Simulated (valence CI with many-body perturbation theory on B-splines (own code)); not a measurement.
## Ac LXIX in brief

Calculated by relativistic CI+MBPT: three valence electrons over a frozen Dirac-Fock core [Ar], a basis of 7 s, 7 p, 8 d, 6 f, 4 g, 1 h functions for each j, with the one-electron correlation potential Σ1 (screened to all orders), the two-electron term Σ2, the three-electron term Σ3, Breit, model QED; selected single and double excitations, second order for the rest, scaled by the run's own slope (own B-spline code, finite nucleus).

No measured spectrum was set against this ion. As an estimate, large intervals hold to a few tenths of a per cent, small ones and those within an open d or f shell to about a per cent. The list stops below the first excitations out of the core. Only levels of the ground parity were solved; by the run's estimate the other parity begins above the list, which can be wrong where configurations are misplaced.

Levels are named by their leading jj configuration (3d3/2^4 stands for four electrons in 3d with j = 3/2), which in mixed levels can hold well under half, so a name can repeat and another be missing.

Rates and lifetimes use the calculated energies. Strong lines usually hold to 10 to 20 %, long lifetimes can be off by a factor of two.

Question: What is the ground level?

Answer: (3d3/2^3) J=3/2, composition 43 % 3d3 2D + 39 % 3d3 4F + 13 % 3d3 2P, g = 0.746.

Question: How well does LS coupling describe the low levels?

Answer: Among the lowest 7 levels the leading LS term, summed over configurations, holds 52 % on average. For single configurations the figures are 52 % in LS and 100 % in jj coupling. Terms mix most in the J = 3/2 level at 1396900 cm⁻¹, where the leading one holds 38 %.

Question: What is the ionisation energy?

Answer: 8123.1 eV; NIST lists 8120 ± 50 eV (theoretical).

Run time: the run behind this took 21 s of wall time on one thread of AMD EPYC 7R43 (Zen 3). The host was shared, so the time is rough.
